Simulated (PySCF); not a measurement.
Intended: Cl₂Y (SMILES [Cl][Y+][Cl]), charge +1, singlet, at a GFN2-xTB geometry (such geometries of metal compounds can be far from the true shape) (the multiplicity is a formal guess) (all electrons, no relativity), HF/3-21G (PySCF).

The PySCF input:
```python
from pyscf import gto, scf

mol = gto.M(
    atom='''
Y     1.08831134   -0.07039468    1.06277817
Cl    1.04842213    0.66776162   -3.53214653
Cl   -3.54513640   -0.50626793    1.09400835
''',
    basis='3-21g',
    charge=1,
    spin=0,
    verbose=4,
)

mf = scf.RHF(mol)
mf.kernel()
```

What the program printed (banner, timings and long lists left out):

```
cycle= 29 E= -4229.77024113357  delta_E= -1.91e-05  |g|= 0.0163  |ddm|= 0.00681
  HOMO = -0.446823901260006  LUMO = -0.329141978943838  gap/eV = 3.20229
cycle= 30 E= -4229.77017074156  delta_E= 7.04e-05  |g|= 0.0228  |ddm|= 0.121
  HOMO = -0.444142118115833  LUMO = -0.322818492862966  gap/eV = 3.30138
cycle= 31 E= -4229.7703878335  delta_E= -0.000217  |g|= 0.00615  |ddm|= 0.389
  HOMO = -0.443378860173413  LUMO = -0.325792740888417  gap/eV = 3.19968
cycle= 32 E= -4229.77096061161  delta_E= -0.000573  |g|= 0.00478  |ddm|= 0.197
  HOMO = -0.445050890628828  LUMO = -0.32473482215046  gap/eV = 3.27397
cycle= 33 E= -4229.77034983757  delta_E= 0.000611  |g|= 0.00636  |ddm|= 0.211
  HOMO = -0.454189418519206  LUMO = -0.324887245699292  gap/eV = 3.51849
cycle= 34 E= -4229.76342564747  delta_E= 0.00692  |g|= 0.0787  |ddm|= 0.586
  HOMO = -0.45115086295523  LUMO = -0.325482440151905  gap/eV = 3.41961
cycle= 35 E= -4229.76665805715  delta_E= -0.00323  |g|= 0.0528  |ddm|= 0.153
  HOMO = -0.450067276475621  LUMO = -0.325204021895823  gap/eV = 3.39770
cycle= 36 E= -4229.76768921498  delta_E= -0.00103  |g|= 0.0431  |ddm|= 0.0688
  HOMO = -0.450496310237748  LUMO = -0.325502047206424  gap/eV = 3.40127
cycle= 37 E= -4229.76727061451  delta_E= 0.000419  |g|= 0.0473  |ddm|= 0.0281
  HOMO = -0.451159835611657  LUMO = -0.325301271501996  gap/eV = 3.42479
cycle= 38 E= -4229.76667218602  delta_E= 0.000598  |g|= 0.0526  |ddm|= 0.0455
  HOMO = -0.456088478985318  LUMO = -0.326971920898948  gap/eV = 3.51344
cycle= 39 E= -4229.75962729805  delta_E= 0.00704  |g|= 0.102  |ddm|= 0.214
  HOMO = -0.45248633734513  LUMO = -0.326050095281113  gap/eV = 3.44051
cycle= 40 E= -4229.76501221324  delta_E= -0.00538  |g|= 0.0668  |ddm|= 0.149
  HOMO = -0.445412987176138  LUMO = -0.32442361564399  gap/eV = 3.29229
cycle= 41 E= -4229.7703754092  delta_E= -0.00536  |g|= 0.00499  |ddm|= 0.52
  HOMO = -0.445148977904708  LUMO = -0.325172262469724  gap/eV = 3.26473
cycle= 42 E= -4229.77045952422  delta_E= -8.41e-05  |g|= 0.00536  |ddm|= 0.0445
  HOMO = -0.44468791649122  LUMO = -0.325791446454624  gap/eV = 3.23534
cycle= 43 E= -4229.77060501988  delta_E= -0.000145  |g|= 0.00597  |ddm|= 0.0587
  HOMO = -0.445306234415337  LUMO = -0.325344243997021  gap/eV = 3.26433
cycle= 44 E= -4229.77039476396  delta_E= 0.00021  |g|= 0.00594  |ddm|= 0.0799
  HOMO = -0.445858922459982  LUMO = -0.325512355121246  gap/eV = 3.27480
cycle= 45 E= -4229.77017338767  delta_E= 0.000221  |g|= 0.00889  |ddm|= 0.0713
  HOMO = -0.449184410148838  LUMO = -0.326567646893104  gap/eV = 3.33657
cycle= 46 E= -4229.76817054117  delta_E= 0.002  |g|= 0.035  |ddm|= 0.326
  HOMO = -0.448485114139849  LUMO = -0.326785496844288  gap/eV = 3.31162
cycle= 47 E= -4229.76866446563  delta_E= -0.000494  |g|= 0.0309  |ddm|= 0.0753
  HOMO = -0.44635385908886  LUMO = -0.325708447640037  gap/eV = 3.28293
cycle= 48 E= -4229.76994442031  delta_E= -0.00128  |g|= 0.0129  |ddm|=  0.2
  HOMO = -0.44689473734032  LUMO = -0.325441554396353  gap/eV = 3.30491
cycle= 49 E= -4229.76972275856  delta_E= 0.000222  |g|= 0.015  |ddm|= 0.0651
  HOMO = -0.446962665778953  LUMO = -0.325851948953408  gap/eV = 3.29559
cycle= 50 E= -4229.76969609536  delta_E= 2.67e-05  |g|= 0.017  |ddm|= 0.0232
SCF not converged.
SCF energy = -4229.76969609536
```

Task: What went wrong, and how is it mended?

Result: Coordinates in bohr were typed where the program reads ångström. The run doesn't converge: `SCF not converged.`. Mend: convert the coordinates to ångström or declare the unit.
```diff
     atom='''
-Y     1.08831134   -0.07039468    1.06277817
-Cl    1.04842213    0.66776162   -3.53214653
-Cl   -3.54513640   -0.50626793    1.09400835
+Y     0.575910   -0.037251    0.562398
+Cl    0.554801    0.353364   -1.869131
+Cl   -1.876005   -0.267905    0.578924
 ''',
```
The mended run converges to -4230.19420 Eh.
